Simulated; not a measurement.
Coupled-cluster diagnostics for (HMg-mu-Me)2 (C₂H₈Mg₂).

Geometry of the singlet (r2SCAN-D4/def2-SVP):

```tsv
atom	x (Å)	y (Å)	z (Å)
C1	-0.989	-1.387	0.545
C2	1.009	1.378	-0.531
Mg3	0.437	-0.742	-1.074
Mg4	-0.453	0.749	1.062
H5	0.913	-1.696	-2.406
H6	-1.008	1.738	2.337
H7	-1.840	-1.623	-0.127
H8	-1.468	-1.328	1.544
H9	-0.417	-2.335	0.615
H10	0.425	2.249	-0.893
H11	1.739	1.209	-1.348
H12	1.651	1.789	0.276
```

Correlated methods freeze 4 core orbitals; core or outer-core shells of Mg are correlated, in sets that lack core-valence functions. Another isomer (singlet) lies 0.30 eV lower at PBE0-D4/def2-TZVP; other spin states weren't run for this one.

(1) Estimate the CCSD(T) correlation energy, the shares of MP2 and (T), T1 and the reference's ⟨S²⟩ for: charge 0, singlet, own geometry in def2-SVP; and the rough time on 2 threads of Intel Xeon Platinum 8259CL on a shared host.

Results:

(1) 
```csv
state,basis,correlation (eV),MP2 share (%),(T) share (%),T1,⟨S²⟩ (pure),wall time
"charge 0, singlet, own geometry",def2-SVP,-12.781,86.2,2.5,0.007,0.00 (0.00),11 s
```
Customary marks for T1 are 0.02 (closed shells), 0.045 (open shells) and about 0.05 (3d metals). T1 stays under 0.02 throughout.
